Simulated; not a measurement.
Computed with an electronic-structure code on PBE0-D4/def2-TZVP structures; ΔE is electronic, products minus reactants. CCSD(T)/CBS is the MP2 limit (def2-TZVPP, def2-QZVPP) plus CCSD(T) − MP2 in def2-TZVPP, frozen cores. This one scheme is used for every species. Functionals use def2-TZVPP. Elements past krypton have def2 core potentials. For Au outer-core shells are correlated without core-valence functions, which leaves a few kJ/mol of doubt a bond.

`C[N](C)[Au]` + CH₃OH → `C[O][Au]` + `CNC`  (ligand exchange at the Au–N bond)

| level | ΔE (kJ/mol) |
| --- | --- |
| r2SCAN-D4 | 34.3 |
| BHLYP-D4 | 23.4 |
| revPBE | 26.3 |
| MP2/def2-SVP | 51.1 |
| CCSD(T)/def2-SVP | 32.9 |
| CCSD(T)/def2-TZVPP | 41.5 |
| HF/def2-QZVPP | -1.5 |
| CCSD/CBS(def2) | 35.9 |

(1) What does CCSD(T)/CBS give? (Estimate.)

Largest T1 diagnostic among the species: 0.033, so the coupled-cluster value is less sure than usual.

Answers

(1) Computed: +42.1 kJ/mol. The listed levels differ from it by -7.8, -18.7, -15.8, 9.0, -9.2, -0.6, -43.6, -6.2 kJ/mol.

Leaving LDA and LC-ωPBE aside and taking each functional with its dispersion term where it has one, the values, not all of them listed here, spread over 18.5 kJ/mol, from ωB97X-V to PBE-QIDH. LDA lies +13.7 kJ/mol from PBE without D4. The D4 term adds +6.1 kJ/mol with B3LYP and +3.2 kJ/mol with PBE0; it sums over pairs of atoms, weighted by their polarisabilities, and B3LYP, whose exchange is more repulsive, gets the larger term.

B3LYP here is the variant with VWN-RPA as its local correlation; programs differ in this.

CCSD(T)/CBS has its own doubt, a few kJ/mol and more with outer-core shells, so smaller differences from it don't rank the levels.

Wall-clock times of runs on species here (6 to 10 atoms): PBE0-D4/def2-TZVPP single point (4 runs), 1.2 to 2.6 s each on 2 to 4 threads; r2SCAN-D4/def2-TZVPP single point (4 runs), 1.9 to 4.6 s each on 2 to 4 threads; MP2/def2-QZVPP single point (3 runs), 9 to 22 s each on 2 to 4 threads; CCSD(T)/def2-QZVPP single point, 87 s on 2 threads. The processor was Arm Neoverse V1 (where recorded). Some hosts were shared, so the times are rough. The program was a development build.
